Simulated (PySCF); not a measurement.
H6NSi2, charge -1, singlet, geometry from GFN2-xTB (a state made from the parent by changing its charge). Base run: HF/3-21G (PySCF).

The PySCF input:
```python
from pyscf import gto, scf

mol = gto.Mole()
mol.atom = '''
    Si    1.53872972   -0.17008738    0.14129565
    N    -0.00530870   -0.21121775   -0.48263401
    Si   -1.53718298    0.23162761   -0.00067579
    H     2.46243016   -0.79758725   -0.84774160
    H     2.15455510    1.17085418    0.42492923
    H     1.81545618   -0.90256635    1.42366662
    H    -2.13681352   -0.46496800    1.18802558
    H    -2.48402404   -0.06157075   -1.11544034
    H    -1.79609733    1.67279906    0.33632047
'''
mol.basis = '3-21g'
mol.charge = -1
mol.verbose = 4
mol.build()

mf = scf.RHF(mol)
mf.kernel()
mf.analyze()
```

Each row names what was changed in the base input (with any setting that the change needs).

| change | E (Eh) | HOMO (eV) | HOMO-LUMO gap (eV) | core-seconds (rough) |
|---|---|---|---|---|
| base | -632.40287 | -3.48 | 13.31 | 0.4 |
| functional = tpssh | -634.00549 | 0.07 | 6.13 | 5 |
| functional = lc_wpbe | -633.70976 | -3.05 | 11.83 | 6 |
| functional = b3lyp5 | -633.83747 | -0.15 | 6.62 | 2 |
| functional = o3lyp | -633.90418 | 0.22 | 6.10 | 3 |
| functional = b3lyp; dispersion = d3zero | -633.99861 | -0.24 | 6.63 | 3 |
| functional = pw91,pw91 | -633.88245 | 0.66 | 4.99 | 3 |
| functional = wb97x_v | -633.82697 | -2.73 | 11.36 | 100 |
| functional = pbe; dispersion = d3bjm | -633.57568 | 0.70 | 4.98 | 4 |
| functional = mn12l | -633.78217 | 0.07 | 5.88 | 3 |
| functional = pbe; dispersion = d3bj | -633.57050 | 0.70 | 4.98 | 4 |
| functional = b97-1 | -633.87653 | -0.27 | 6.74 | 3 |
| functional = pbe0 | -633.63533 | -0.52 | 7.06 | 2 |

Totals shift with the method and basis; they matter in differences.
